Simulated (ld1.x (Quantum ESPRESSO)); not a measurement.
americium (Am): what ld1.x (Quantum ESPRESSO) 7.5 does with a changed input

Command:

```bash
ld1.x < Am.in > Am.out
```

Input:

```
&input
   title='Am', zed=95., rel=0, dft='REVPBE', iswitch=3,
   config='[Rn] 5f6 6d1 7s1 7p0',
   nld=3, rlderiv=4.10, eminld=-3.0, emaxld=5.0, deld=0.02
 /
 &inputp
   pseudotype=2, tm=.true., lloc=1,
   nlcc=.true., new_core_ps=.true., rcore=2.15,
   file_pseudopw='Am.UPF', file_wfcaegen='ae.wfc', file_wfcncgen='nc.wfc', file_beta='beta', file_chi='chi'
 /
3
7S  1  1   1.00   0.00  3.40  3.40  0.0
6D  3  2   1.00   0.00  2.15  2.15  0.0
7P  2  1   0.00   0.00  3.80  3.80  0.0
 &test
   configts(1)='6d1 7s1 7p0'
 /
```

Output:

```
Program LD1 v.7.5

 %%%%%%%%%%%%%%%%%%%%%%%%%%%%%%%%%%%%%%%%%%%%%%%%%%%%%%%%%%%%%%%%%%%%%%%%%%%%%%
     Error in routine read_psconfig (1):
     ps-label wrong?
 %%%%%%%%%%%%%%%%%%%%%%%%%%%%%%%%%%%%%%%%%%%%%%%%%%%%%%%%%%%%%%%%%%%%%%%%%%%%%%

     stopping ...
```

This input was made by a single change from one that runs to its end. What was changed?

The change: angular momentum of 7S typed wrongly. The program refuses the input: "read_psconfig: ps-label wrong?".
